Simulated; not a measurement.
Consider the redistribution: `F[SiH](Cl)[O][GeH3]` + `C[SiH2]C[SiH2]Cl` → `Cl[SiH](Cl)[O][GeH3]` + `C[SiH2]C[SiH2]F`.

Program: an electronic-structure code. Geometries: PBE0-D4/def2-TZVP. ΔE: electronic, gas phase. CBS: MP2 limit from def2 TZ/QZ plus the TZ coupled-cluster correction, frozen cores. Functionals use def2-TZVPP. B3LYP here is the variant with VWN-RPA as its local correlation; programs differ in this. For Ge outer-core shells are correlated without core-valence functions, which leaves a few kJ/mol of doubt a bond. Scalar relativity is left out up to krypton. Each species was taken in one conformer, which may not be the lowest.

Task: Is it downhill or uphill in electronic energy at CCSD(T)/CBS, and by how much? (Estimate.)

Result: The calculation gave: Uphill: ΔE = +13.0 kJ/mol.

Task: What do these levels give: r2SCAN-D4, PBE0-D4, ωB97M-V, PBE0, B3LYP, MP2/CBS(def2)? (Best estimate.)

Result: Computed: r2SCAN-D4 12.8, PBE0-D4 12.2, ωB97M-V 11.8, PBE0 14.5, B3LYP 14.5, MP2/CBS(def2) 11.8 kJ/mol.

Largest T1 diagnostic among the species: 0.011.

In def2-TZVPP, CCSD(T) changes the Hartree–Fock value by −3.6 kJ/mol (the triples alone add −0.7 kJ/mol) and MP2 changes it by −4.8 kJ/mol. The D4 term adds −4.0 kJ/mol with B3LYP and −2.2 kJ/mol with PBE0; it sums over pairs of atoms, weighted by their polarisabilities, and B3LYP, whose exchange is more repulsive, gets the larger term.

Wall times of runs on species here (9 to 14 atoms): PBE0-D4/def2-TZVPP single point (4 runs), 3.5 to 4.7 s each on 2 to 4 threads, plus one NVIDIA H100 GPU for one of the runs; CCSD(T)/def2-TZVPP single point (4 runs), 6 s to 15 min each on 2 to 4 threads, plus one NVIDIA H100 GPU for one of the runs. They ran on various AMD EPYC and Arm Neoverse processors. The hosts and some GPUs were shared, and the program was a development build.
